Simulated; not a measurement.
H2Al2F4O2, singlet, geometry from GFN2-xTB (such geometries of metal compounds can be far from the true shape). Base run: CCSD(T)/6-31G run with an electronic-structure code.

The program was given this input:
Input:
```yaml
crystal:
  periodic: [false, false, false]
  atoms:
    - {symbol: Al, position_ang: [1.32132977, 0.15155111, -0.00433583]}
    - {symbol: Al, position_ang: [-1.32132977, -0.15155111, 0.00433583]}
    - {symbol: O, position_ang: [-0.13922534, 1.21389574, 0.00107476]}
    - {symbol: H, position_ang: [-0.24817498, 2.16381979, 0.00191581]}
    - {symbol: F, position_ang: [2.10252765, 0.23987799, 1.43125688]}
    - {symbol: F, position_ang: [2.09292364, 0.24132309, -1.44502389]}
    - {symbol: O, position_ang: [0.13922534, -1.21389574, -0.00107476]}
    - {symbol: H, position_ang: [0.24817498, -2.16381979, -0.00191581]}
    - {symbol: F, position_ang: [-2.09292364, -0.24132309, 1.44502389]}
    - {symbol: F, position_ang: [-2.10252765, -0.23987799, -1.43125688]}
basis:
  gaussian:
    orbitals: 6-31G
magnetization: {spin_polarized: false}
correlation: {method: ccsd_t}
```

Each row names what was changed in the base input (with any setting that the change needs).

```tsv
change	ΔE vs base (kcal/mol)	MP2 correlation (Eh)	CC correlation without the perturbative part (Eh)	basis functions
base	0.000	-0.79810	-0.80016	84
fitting = cc-pVTZ-JKFIT (mean field), cc-pVTZ-RIFIT (correlation)	0.112	-0.79810	-0.80015	84
method = bccd	7.76	-0.79810	-0.79748	84
method = rpa	7.54	-	-	84
diis_vectors = 2	0.000	-0.79810	-0.80016	84
diis_vectors = 4	0.000	-0.79810	-0.80016	84
electrons = outside_noble_gas	0.000	-0.79810	-0.80016	84
method = ccsd	6.08	-0.79810	-0.80016	84
accuracy = high	-0.032	-0.79812	-0.80017	84
method = bccd_t	-0.307	-0.79810	-0.79748	84
```
